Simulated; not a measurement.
`C[BH][AlH][OH]` + `C[SiH2]C(F)(F)F` → `C[BH][AlH][SiH2]C` + `OC(F)(F)F`  (formal exchange of groups at the Al–O bond)

Calculated with an electronic-structure code (gas phase, PBE0-D4/def2-TZVP geometries, no zero-point term in ΔE). CCSD(T)/CBS adds triple-zeta CCSD(T) − MP2 to the extrapolated MP2 energy (def2 sets, frozen cores). DFT in def2-TZVPP. B3LYP here is the variant with VWN-RPA as its local correlation; programs differ in this. One conformer a species, not always the lowest.

```
             level  ΔE (kJ/mol)  difference from CCSD(T)/CBS
            PBE-D4        120.8                        -22.1
         r2SCAN-D4        129.7                        -13.2
           PBE0-D4        115.5                        -27.4
          B3LYP-D4        143.4                          0.5
           ωB97X-V        134.8                         -8.1
           ωB97M-V        142.5                         -0.4
            B2PLYP        146.1                          3.2
               PBE        120.8                        -22.1
            r2SCAN        130.0                        -12.9
              PBE0        115.7                        -27.2
             B3LYP        143.3                          0.4
     HF/def2-TZVPP        129.5                        -13.4
    MP2/def2-TZVPP        146.6                          3.7
SCS-MP2/def2-TZVPP        147.4                          4.5
   CCSD/def2-TZVPP        133.7                         -9.2
CCSD(T)/def2-TZVPP        133.2                         -9.7
     HF/def2-QZVPP        132.1                        -10.8
    MP2/def2-QZVPP        153.0                         10.1
SCS-MP2/def2-QZVPP        153.6                         10.7
      HF/CBS(def2)        132.5                        -10.4
     MP2/CBS(def2)        156.3                         13.4
    CCSD/CBS(def2)        143.4                          0.5
       CCSD(T)/CBS        142.9                            0
```

Largest T1 diagnostic among the species: 0.012.

From PBE to PBE0 (25 % exact exchange), in def2-TZVPP and without D4, ΔE moves by −5.0 kJ/mol. In def2-TZVPP, CCSD(T) changes the Hartree–Fock value by +3.6 kJ/mol (the triples alone add −0.5 kJ/mol) and MP2 changes it by +17.0 kJ/mol.

CCSD(T)/CBS has its own doubt, a few kJ/mol and more with outer-core shells, so smaller differences from it don't rank the levels.

Wall-clock times of runs on species here (6 to 15 atoms): PBE-D4/def2-TZVPP single point (4 runs), 1.4 to 4.2 s each; B3LYP-D4/def2-TZVPP single point (4 runs), 2.4 to 8.5 s each; wB97X-V/def2-TZVPP single point (4 runs), 4.1 to 13 s each; wB97M-V/def2-TZVPP single point (4 runs), 5.5 to 20 s each; PBE0-D4/def2-TZVP relaxation (4 runs), 16 s to 2.1 min each; CCSD(T)/def2-TZVPP single point (4 runs), 26 s to 22 min each. They ran on 2 to 4 threads of Arm Neoverse V1 or Arm Neoverse V2 (where recorded). Some hosts were shared with other jobs. The program was a development build.
